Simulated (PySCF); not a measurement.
## Computed structure and properties of Eu(CH3)3

System: Eu(CH3)3 (singlet in the valence; each metal's 4f electrons, 6 of them, lie in its core potential, out of spins and levels); start: displaced along the imaginary mode (C3). Method: PySCF 2.14.0, RKS TPSS, Eu lcecp-1-SVP with ECP52, C def2-SVP, H def2-SVP; non-relativistic Hamiltonian with scalar-relativistic core potentials where named; density fitting; no spin-orbit coupling.

Input of the relaxation:

```python
mol = gto.M(atom='''
Eu     0.00000    -0.00000    -0.03194
C      2.44419    -0.02156     0.11012
H      2.86552     0.38437    -0.85452
H      2.87224     0.64400     0.90882
H      2.91916    -1.02792     0.25000
C     -1.20342     2.12751     0.11012
H     -1.76563     2.28943    -0.85452
H     -1.99384     2.16543     0.90882
H     -0.56937     3.04202     0.25000
C     -1.24077    -2.10595     0.11012
H     -1.09989    -2.67380    -0.85452
H     -0.87839    -2.80943     0.90882
H     -2.34978    -2.01410     0.25000''',
    basis={'Eu': 'lcecp-1-SVP', 'C': 'def2-SVP', 'H': 'def2-SVP'},
    ecp={'Eu': 'lcecp-1-SVP'},
    charge=0, spin=0)
mf = dft.RKS(mol, xc='TPSS')
mf.grids.atom_grid = (50, 194)  # f atoms: unpruned, at least (60, 302)
mf = mf.density_fit()  # fitting sets: Eu AutoAux, C def2-universal-JKFIT, H def2-universal-JKFIT
mf.conv_tol = 1e-08; mf.max_cycle = 55
mf.kernel(dm0)  # dm0: converged density of the start geometry
# quasi-Newton relaxation in Cartesian coordinates to a largest gradient under 0.00045 Eh/bohr, steps kept in the point group
```

Run from Python with OMP_NUM_THREADS=2; the lines above give its settings. Where DIIS fails, smearing, a level shift and second-order steps follow.
It took 2.2 min on 2 threads of Intel(R) Xeon(R) 6975P-C (Granite Rapids), with other jobs on the host, from the converged density of the start.

Course of the relaxation:

| step | energy above end (eV) | largest force component within the symmetry (eV/Å) |
| --- | --- | --- |
| 0 | 0.1652 | 0.282 |
| 1 | 0.1432 | 0.144 |
| 2 | 0.1282 | 0.166 |
| 3 | 0.1108 | 0.147 |
| 4 | 0.0939 | 0.116 |
| 5 | 0.0772 | 0.373 |
| 6 | 0.0578 | 0.111 |
| 7 | 0.0413 | 0.059 |
| 10 | 0.0126 | 0.087 |
| 11 | 0.0075 | 0.063 |
| 12 | 0.0025 | 0.096 |
| 13 | 0.0002 | 0.054 |
| 14 | 0.0000 | 0.023 |
| 15 | 0.0000 | 0.021 |
(The steps between are left out.)

Relaxed geometry (C3):

```xyz
13

Eu    0.0000    0.0000   -0.8855
C     2.2341    0.0022    0.0415
H     3.0345    0.2970   -0.6753
H     2.3071    0.7129    0.8945
H     2.5191   -0.9969    0.4382
C    -1.1190    1.9336    0.0415
H    -1.7744    2.4795   -0.6753
H    -1.7709    1.6416    0.8945
H    -0.3962    2.6800    0.4382
C    -1.1151   -1.9359    0.0415
H    -1.2601   -2.7764   -0.6753
H    -0.5362   -2.3544    0.8945
H    -2.1229   -1.6831    0.4382
```

```
      contact      Å
 Eu1–C2 (CH3)  2.419
 Eu1–C6 (CH3)  2.419
Eu1–C10 (CH3)  2.419
```

On the finer grid (75, 302):

| Property | Result |
| --- | --- |
| HOMO | -5.02 eV |
| LUMO | -2.12 eV |
| Dipole about the centre of mass | 4.54 D |
| Set of Mulliken populations of Eu1 outside the core potential | s 2.44, p 6.16, d 1.33, f 0.03 |
| D3(BJ) dispersion energy (not in the energies) | -0.278 eV |

```csv
atom,Mulliken (e),Löwdin (e),spin (e)
Eu1,1.04,0.73,0.00
C2,-0.48,-0.36,0.00
H3,0.03,0.03,0.00
H4,0.05,0.04,0.00
H5,0.05,0.04,0.00
C6,-0.48,-0.36,0.00
H7,0.03,0.03,0.00
H8,0.05,0.04,0.00
H9,0.05,0.04,0.00
C10,-0.48,-0.36,0.00
H11,0.03,0.03,0.00
H12,0.05,0.04,0.00
H13,0.05,0.04,0.00
```

The 4f levels lie in the core potential and are missing. Their spin isn't counted.

No frequency check is given for this geometry.

Taking off one CH3 (charge -1, singlet; the rest: singlet) in vacuum, both parts rigid, costs 9.25 eV; the small basis without counterpoise inflates it. Most of it is the attraction of opposite charges; other ways to part are cheaper, and one spin state was tried for the rest.

Rigid scan of CH3 along the line from its metal:

(distance to C2 (Å), energy (eV)): (2.12, 0.532), (2.22, 0.207), (2.32, 0.045), (2.42, 0.000), (2.52, 0.038), (2.62, 0.133), (2.82, 0.426), (3.12, 0.967), (3.52, 1.670), (4.02, 2.390)

One start shape was tried, so this needn't be the lowest isomer.

An lcecp potential fixes the number of 4f electrons, so in runs with it no electron can move into or out of that shell.
